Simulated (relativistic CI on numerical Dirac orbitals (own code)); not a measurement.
Computed by Dirac-Coulomb-Breit CI, orbitals from a KLI potential per configuration, model QED, unscaled Slater integrals (own radial code, finite nucleus).

The strongest absorption lines from the ground level of an ion, among the configurations computed and to levels below about 30200 eV (vacuum wavelength in Å, gf): 0.4142 (0.067), 0.4241 (0.062), 0.4442 (5.1e-07), 0.5241 (0.2), 0.5588 (0.00021), 0.5645 (0.27), 2.0383 (0.45), 37.013 (0.0069).

**Question.** Which ion is it?
A. Pb LXXIX
B. Th LXXXVII
C. Cf XCV
D. Fl CXI

**Answer.** C. Cf XCV has 4 electrons and the ground level 2s2 1S_0; the strongest line goes to 2s 2p 1P°_1. The pattern of lines fixes the number of electrons, and along that sequence the line energies rise steadily with the charge (about as its square where n changes within one kind of shell, about linearly where n is kept but much faster in heavy ions where fine structure, which grows about as Z⁴, sets the gap, and irregularly where shells cross), which fixes Z. Configurations outside the model, such as inner-shell arrays, can give stronger lines. At this charge energies of transitions that change n are usually good to better than 1 %, and those within a shell (Δn = 0) to a few per cent.

LS names give the leading component of a level, which can be under half, so a name can repeat, a term be missing and a line seem to break the LS rules.

Run time: the run behind this needed 0.38 s of wall time on one thread (processor not recorded).
